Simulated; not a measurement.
`[CH3][Sb]([CH3])[OH]` → `CO[CH2][SbH2]`  (isomerisation)

Program: an electronic-structure code. Geometries: PBE0-D4/def2-TZVP. ΔE: electronic, gas phase. CCSD(T)/CBS adds triple-zeta CCSD(T) − MP2 to the extrapolated MP2 energy (def2 sets, frozen cores). Functionals use def2-TZVPP. B3LYP here is the variant with VWN-RPA as its local correlation; programs differ in this. Elements past krypton have def2 core potentials. For Sb outer-core shells are correlated without core-valence functions, which leaves a few kJ/mol of doubt a bond. One conformer a species, not always the lowest.

| level | ΔE (kcal/mol) | difference from CCSD(T)/CBS |
| --- | --- | --- |
| PBE-D4 | 41.9 | -4.8 |
| r2SCAN-D4 | 43.7 | -3.0 |
| B3LYP-D4 | 41.9 | -4.8 |
| ωB97X-V | 41.6 | -5.1 |
| ωB97M-V | 42.9 | -3.8 |
| B2PLYP | 43.5 | -3.2 |
| PBE | 41.6 | -5.1 |
| PBE0 | 41.2 | -5.5 |
| B3LYP | 41.3 | -5.4 |
| HF/def2-TZVPP | 38.5 | -8.2 |
| SCS-MP2/def2-TZVPP | 44.7 | -2.0 |
| CCSD/def2-TZVPP | 42.0 | -4.7 |
| CCSD(T)/def2-TZVPP | 42.7 | -4.0 |
| MP2/def2-QZVPP | 49.5 | 2.8 |
| HF/CBS(def2) | 39.5 | -7.2 |
| MP2/CBS(def2) | 50.8 | 4.1 |
| CCSD(T)/CBS | 46.7 | 0 |

Largest T1 diagnostic among the species: 0.013.

In def2-TZVPP, CCSD(T) changes the Hartree–Fock value by +4.2 kcal/mol (the triples alone add +0.7 kcal/mol) and MP2 changes it by +8.4 kcal/mol.

CCSD(T)/CBS has its own doubt, a few kJ/mol and more with outer-core shells, so smaller differences from it don't rank the levels.

Wall times of runs on species here (11 atoms): PBE0-D4/def2-TZVPP single point (2 runs), 2.1 to 2.7 s each; r2SCAN-D4/def2-TZVPP single point (2 runs), 3.8 to 4.8 s each; wB97M-V/def2-TZVPP single point (2 runs), 9 to 11 s each; CCSD(T)/def2-TZVPP single point (2 runs), 2.6 to 3.4 min each. They ran on 4 threads of Arm Neoverse V2. The hosts were shared with other jobs. The program was a development build.
